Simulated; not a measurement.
Results of a calculation; reference values are marked as such.
All-electron atom: the fermium ion Fm+ in [Rn] 5f12 7s1.

Code: a radial shooting solver on a logarithmic mesh with Libxc functionals. Model: Dirac Kohn-Sham, LDA (Slater exchange, Perdew-Wang correlation), spin-unpolarised, spherical densities, point nucleus; open shells fill j = l - 1/2 first.

Energy parts (Ry):
| part | energy |
|---|---|
| total | -69811.8834 |
| kinetic | 90513.0602 |
| electron-nucleus | -184912.5592 |
| Hartree | 25676.1624 |
| exchange-correlation | -1088.5469 |

Orbitals (lengths in bohr, moments of r in powers of bohr; <r^-3> diverges for s and p1/2):
orbital  occ.  eigenvalue (Ry)   <1/r>  <r^-3>      <r^2>       <r^4>
1s1/2       2        -10471.41   144.9       -  0.0002042   1.232e-07
2s1/2       2        -2020.766   37.33       -   0.002967  0.00001598
2p1/2       2        -1952.903   37.14       -   0.002004   8.904e-06
2p3/2       4        -1522.916   25.11   48020   0.003161  0.00001969
3s1/2       2        -523.4260   13.40       -    0.01930   0.0005687
3p1/2       2        -492.7417   13.27       -    0.01719   0.0004751
3p3/2       4        -391.5029   10.07   12360    0.02322   0.0008446
3d3/2       4        -344.8588   9.975    2220    0.01723   0.0005224
3d5/2       6        -325.4329   9.395    1619    0.01881   0.0006118
4s1/2       2        -139.7728   5.742       -    0.08804     0.01109
4p1/2       2        -125.6616   5.619       -    0.08693     0.01107
4p3/2       4        -98.15918   4.520    3413     0.1128     0.01844
4d3/2       4        -76.33353   4.350   586.4     0.1097     0.01841
4d5/2       6        -71.46085   4.144   414.6     0.1175     0.02104
4f5/2       6        -42.66874   3.908   107.6     0.1062     0.01956
4f7/2       8        -41.31507   3.831   99.47     0.1098     0.02084
5s1/2       2        -32.46598   2.610       -     0.3590      0.1801
5p1/2       2        -26.65488   2.493       -     0.3829      0.2084
5p3/2       4        -19.48795   2.069   883.2     0.4981      0.3536
5d3/2       4        -11.10918   1.849   129.9     0.6026      0.5461
5d5/2       6        -10.05318   1.765   89.93     0.6503      0.6381
5f5/2       6         -0.94656   1.228   12.14      1.510       5.415
5f7/2       6         -0.80250   1.184   10.74      1.662       6.930
6s1/2       2         -4.91320   1.078       -      1.760       4.495
6p1/2       2         -3.19812  0.9516       -      2.215       7.430
6p3/2       4         -2.11536  0.7631   121.5      3.240       16.27
6d3/2       0         -0.51022  0.4473   6.025      9.847       182.6
6d5/2       0         -0.46442  0.4145   3.729      11.32       239.6
7s1/2       1         -0.72720  0.3624       -      13.38       268.9
7p1/2       0         -0.45661  0.2886       -      20.78       659.1
7p3/2       0         -0.36716  0.2462   10.99      28.31        1203

The highest occupied level is 7s1/2 at -9.894 eV. For comparison, the ionisation energy in NIST's Atomic Spectra Database is 12.4 eV (semi-empirical). In exact Kohn-Sham theory the highest level is minus the ionisation energy, but local and semilocal functionals leave it too shallow, through self-interaction and a potential that decays too fast; potentials with the right tail come closer. The density falls to 0.001 e/bohr^3 at r = 4.35 bohr.

Beside tabulated values, note that spin-unpolarised runs miss the spin-polarisation part of the exchange energy of open shells.

Time and hardware: the calculation behind this took 0.27 s on one thread (processor not recorded).
